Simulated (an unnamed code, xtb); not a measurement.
One start relaxed at several levels (xtb for GFN2-xTB, else the unnamed code in def2-TZVP; the unnamed code runs restricted): C2H5FSi2 (intended: SMILES FC1=C([SiH3])[SiH2]1), force-field geometry of the drawing.

```xyz
10

F      1.8720    -2.1632     0.0840
C      0.8551    -1.3093     0.3652
C      0.1110    -0.1171    -0.0064
Si    -0.1033     1.2799    -1.1856
Si    -0.4462    -0.9040     1.4247
H     -1.2351     2.1128    -0.7531
H     -0.3691     0.7469    -2.5298
H      1.1235     2.0898    -1.2102
H     -0.0892    -0.1347     2.6257
H     -1.7186    -1.6007     1.1853
```
Charge 0, spin multiplicity 1.

The start has about Cs symmetry, which a relaxation tends to keep; saddle points are then followed down their imaginary modes, and whether a run stops on one can hang on numerical noise. Bonds are judged by distance (1.2 times the sum of covalent radii, 1.32 for bridging hydrogen, 1.5 where pieces are held stiffly; atoms across a flat four-ring of two O, N, S or halogen bridges, and doubly bridged s-block atoms, are not joined).

```tsv
level	first stationary point	lowering from it (kcal/mol)	final structure	point group	C–C bonds (Å)	C–F bonds (Å)	C–Si bonds (Å)	lowest mode (cm⁻¹)	rough cost (core-s, shared machine)
GFN2-xTB	first-order saddle, 42i cm⁻¹	0.2	same bonds	C1	1.340	1.345	1.851 to 1.902	40	-
PBE	first-order saddle, 64i cm⁻¹	0.4	same bonds	Cs	1.337	1.339	1.803 to 1.873	66	600
B3LYP (VWN5)	?	?	same bonds	Cs	?	?	?	66	1000
```

Q: Estimate the withheld B3LYP (VWN5) entries.

A: 
- B3LYP (VWN5), first stationary point: first-order saddle, 65i cm⁻¹
- B3LYP (VWN5), lowering from it (kcal/mol): 0.5
- B3LYP (VWN5), C–C bonds (Å): 1.326
- B3LYP (VWN5), C–F bonds (Å): 1.334
- B3LYP (VWN5), C–Si bonds (Å): 1.791 to 1.860
